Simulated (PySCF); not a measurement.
**Spinor energies of Rf⁶⁷⁺ (rutherfordium, charge +67)**

Start: [Kr] 4d1; 4d3/2 filled at m_j = +3/2. Calculated with PySCF 2.14 in an even-tempered Gaussian basis (15 s from 13 bohr⁻², ratio 2.8; 14 p from 17 bohr⁻², ratio 2.8; 9 d from 17 bohr⁻², ratio 2.8; 3 f from 61 bohr⁻², ratio 3): generalised Hartree-Fock with the X2C-1e Hamiltonian and a Gaussian nucleus; one run each with spin-orbit coupling (SO) switched off, then screened by Boettger's factors.

```tsv
spinor shell	electrons	ε, spin-free (eV)	ε, screened SO (eV)	weight of nominal j (screened SO)	rms radius, screened SO (bohr)
1s1/2	2	-162211.5	-162026.3	1.000	0.0125
2s1/2	2	-35477.0	-35414.9	1.000	0.0508
2p1/2	2	-28977.3	-34431.1	1.000	0.0419
2p3/2	4	-28977.3	-27240.4	1.000	0.0532
3s1/2	2	-12357.7	-12335.2	1.000	0.129
3p1/2	2	-10558.8	-11898.1	1.000	0.122
3p3/2	4	-10558.8	-10110.1	1.000	0.142
3d3/2	4	-9279.0	-9473.6	1.000	0.122
3d5/2	6	-9279.0	-9133.7	1.000	0.127
4s1/2	2	-5824.6	-5816.5	1.000	0.270
4p1/2	2	-5178.3	-5630.3	1.000	0.262
4p3/2	4	-5178.3	-5024.0	1.000	0.291
4d3/2	1	-4693.5	-4760.5	1.000	0.277
```

```tsv
quantity	spin-free	screened SO
E (hartree)	-34512.31509	-34722.03946
M_J	3/2	3/2
⟨J²⟩	4.111	3.750
⟨L²⟩	6.000	6.394
⟨S²⟩	0.750	1.144
```

Each row is a mean over spinors that exchange with the open shell spreads, by up to 20.661 eV (4p1/2).

Breit and QED terms are absent; they matter most for the inner s and p1/2 levels.

Densities and radii are taken from the X2C orbitals without a picture-change correction, which distorts them close to the nucleus.

Without spin-orbit coupling the j labels of p, d and f shells carry no meaning; the spin-free column gives the mean over the occupied spinors of each nl shell, and its ⟨J²⟩ belongs to a mixture of degenerate components.
